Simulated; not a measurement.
The numbers below are computed, except where a source is named.
Dispersion coefficients C6 (hartree bohr^6) between ground-configuration atoms and ions, from the Casimir-Polder integral (3/pi) of alpha_A(iw) alpha_B(iw). Code: a radial shooting solver on a logarithmic mesh with Libxc functionals. Model: scalar-relativistic Kohn-Sham, exchange-only LDA, spin-polarised, spherical densities, finite nucleus; Fermi nuclear charge, rms radius of each element as measured or else 0.836 A^(1/3) + 0.57 fm. Response by self-consistent Sternheimer equations with the Hartree and adiabatic exchange-only LDA kernel, the relativistic mass of each level held fixed and spin-orbit coupling left out.

| C6 | Kr | Rb+ | Sr2+ | Zr4+ | Nb5+ | Mo6+ | Tc7+ | Ru8+ |
|---|---|---|---|---|---|---|---|---|
| Kr | 152.3 |  |  |  |  |  |  |  |
| Rb+ | 94.12 | 60.09 |  |  |  |  |  |  |
| Sr2+ | 64.99 | 42.39 | 30.36 |  |  |  |  |  |
| Zr4+ | 36.62 | 24.55 | 17.94 | 10.92 |  |  |  |  |
| Nb5+ | 28.92 | 19.57 | 14.41 | 8.864 | 7.227 |  |  |  |
| Mo6+ | 23.36 | 15.93 | 11.80 | 7.329 | 5.997 | 4.993 |  |  |
| Tc7+ | 19.22 | 13.19 | 9.825 | 6.149 | 5.048 | 4.214 | 3.566 |  |
| Ru8+ | 16.05 | 11.08 | 8.286 | 5.222 | 4.299 | 3.598 | 3.051 | 2.616 |

Static polarisabilities (bohr^3): Kr ([Kr]) 19.28, Rb+ ([Kr]) 9.778, Sr2+ ([Kr]) 6.057, Zr4+ ([Kr]) 3.019, Nb5+ ([Kr]) 2.292, Mo6+ ([Kr]) 1.795, Tc7+ ([Kr]) 1.439, Ru8+ ([Kr]) 1.175. The combination rule 2 Ca Cb / ((alpha_b/alpha_a) Ca + (alpha_a/alpha_b) Cb) gives 24.34 for Zr4+-Rb+, against 24.55 from the integral.

Timing: 8 timed runs behind this took 0.74 to 0.82 s of wall time each (median 0.77 s), on one thread (processor not recorded).
